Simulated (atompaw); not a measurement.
## Logarithmic derivatives: ytterbium, PAW (atompaw)

ytterbium, PAW, made with atompaw 4.2.0.5 (PBE, scalar-relativistic). Core [Kr] 4d10 4f13, reference 5s2 5p6 5d1.5 6s1.5 6p0. Waves: 5s (bound): rc 1.95 bohr; 6s (bound): rc 2.05 bohr; 5p (bound): rc 2.05 bohr; 6p (bound, empty): rc 3.00 bohr; 5d (bound): rc 3.00 bohr; 5d channel at 0.2 Ry: rc 3.00 bohr; 5f channel at -0.15 Ry: rc 3.00 bohr; 5f channel at 2.3 Ry: rc 3.00 bohr. Local part: ultrasoft scheme with l = 4 at 0 Ry, radius 2.95 bohr. Core correction: smooth core density matched at 1.70 bohr. Augmentation charge: besselshape compensation charge, radius 2.20 bohr; PAW radius 3.00 bohr; waves and projectors: custom rrkj gramschmidtortho.

The phase is arctan(r·u′/u) with u = r·R(r), unwrapped; energies in Ry, scanned from -6 to 5 Ry. A pole is an energy at which the radial function vanishes at the test radius. The pseudo phase is shifted by a multiple of π to meet the all-electron one at the reference energy, and phase errors are pseudo minus all-electron; the curves can meet again beyond the range given. Levels narrower than the energy grid can be missing from the lists of poles. n/a: not evaluated, since a narrow level or a reset projector energy made the automatic matching unsafe.

```
channel  radius (bohr)  reference energy (Ry)  poles, all-electron  poles, pseudo  unbroken range about the reference energy with phases within 0.05 rad  phase error 1 Ry above the reference energy (rad)
      s           3.00                  -0.32          -4.29, 1.67    -4.29, 1.65                                                              below 3.8                                             -0.002
      p           3.00                  -0.10          -2.17, 2.98    -2.17, 2.71                                                              below 3.7                                             -0.027
      d           3.00                  -0.12                 0.48     0.48, 4.83                                                              below 2.3                                             +0.000
      f           3.00                  -0.15                 3.25           2.71                                                                    n/a                                                n/a
```

Phases in the d channel:

| E (Ry) | all-electron | pseudo |
| --- | --- | --- |
| -6.00 | 1.434 | 1.435 |
| -5.52 | 1.428 | 1.429 |
| -5.04 | 1.421 | 1.423 |
| -4.56 | 1.413 | 1.415 |
| -4.08 | 1.404 | 1.405 |
| -3.60 | 1.392 | 1.394 |
| -3.12 | 1.378 | 1.379 |
| -2.64 | 1.360 | 1.361 |
| -2.16 | 1.335 | 1.336 |
| -1.68 | 1.298 | 1.299 |
| -1.20 | 1.233 | 1.233 |
| -0.72 | 1.074 | 1.075 |
| -0.24 | 0.088 | 0.088 |
| 0.24 | -1.423 | -1.423 |
| 0.72 | -1.656 | -1.656 |
| 1.20 | -1.786 | -1.785 |
| 1.68 | -1.952 | -1.946 |
| 2.16 | -2.359 | -2.328 |
| 2.64 | -3.604 | -3.542 |
| 3.12 | -4.296 | -4.290 |
| 3.60 | -4.501 | -4.510 |
| 4.08 | -4.595 | -4.613 |
| 4.56 | -4.653 | -4.680 |

Timing: the atompaw run behind this took 14 s on one thread (processor not recorded).
